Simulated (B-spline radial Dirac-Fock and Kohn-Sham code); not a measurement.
## Auger decay of the 4s hole in Rf⁶⁺

System: rutherfordium as Rf⁶⁺, configuration [Rn] 5f12 (tabulated as the ground configuration, which this calculation does not bear out).

Calculated with a B-spline atomic structure program, using one-electron (LDA, Dirac) transition rates at Dirac-Fock energies. Kinetic energies are configuration averages from the vacuum level; the two-hole energies are estimated from single-hole states.

| transition | kinetic energy (eV) | width (meV) | share (%) |
| --- | --- | --- | --- |
| N1-N3O1 | 19.85 | 737 | 5.5 |
| N1-N2O6 | 86.99 | 1230 | 9.1 |
| N1-N2O7 | 90.45 | 1350 | 10.0 |
| N1-N3O2 | 113.3 | 952 | 7.0 |
| N1-N3O3 | 241.9 | 622 | 4.6 |
| N1-N3O4 | 380.6 | 489 | 3.6 |
| N1-N3O5 | 400.2 | 604 | 4.5 |
| N1-N5O1 | 438.8 | 481 | 3.6 |
| N1-N6O1 | – | 423 | 3.1 |
| N1-N7O1 | – | 542 | 4.0 |

A dash stands for an energy that rests on an unreliable hole state.

Coster-Kronig rates are the weakest part of this model and often come out 1.5 to 2.5 times too large. The listed channels hold 55 % of the non-radiative rate. Summed by principal shells, of 13.5 eV in all: NNO 74.7 %, NNP 11.6 %, NNN 8.5 %, NOO 4.3 %, NOP 0.8 %.
